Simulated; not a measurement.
At77+, configuration [He] 2s2 2p4 (the NIST ground configuration).

Calculated with a radial shooting solver on a logarithmic mesh with Libxc functionals: scalar-relativistic Kohn-Sham, r2SCAN, spin-polarised, spherical densities, finite nucleus; open shells are filled with parallel spins first (spin-orbit coupling, left out, can overturn this in heavy ions); meta-GGA in the generalised Kohn-Sham scheme; Fermi nuclear charge, rms radius 5.5391 fm.

Energy parts (Ry):
| part | energy |
|---|---|
| total | -26915.2826 |
| kinetic | 32549.8623 |
| electron-nucleus | -60510.1315 |
| Hartree | 1315.8017 |
| exchange-correlation | -270.8150 |

Orbitals (lengths in bohr, moments of r in powers of bohr; r(max) is where P^2 peaks):
\begin{tabular}{lrrr}
orbital & occ. & eigenvalue (Ry) & r(max) \\ \hline
1s up & 1 & -7678.610 & 0.009294 \\
1s down & 1 & -7674.507 & 0.009292 \\
2s up & 1 & -1849.817 & 0.05359 \\
2s down & 1 & -1843.944 & 0.05364 \\
2p up & 3 & -1665.101 & 0.04467 \\
2p down & 1 & -1657.935 & 0.04474 \\
3s up & 0 & -769.3552 & 0.1427 \\
3s down & 0 & -766.8705 & 0.1431 \\
3p up & 0 & -715.4784 & 0.1408 \\
3p down & 0 & -712.8070 & 0.1412 \\
\end{tabular}

The highest occupied level is 2p down at -22557 eV. The spin density at the nucleus is -369 e/bohr^3 (1s -1453, 2s 1084).

Timing: the calculation behind this took 0.07 s of wall time on one thread (processor not recorded).
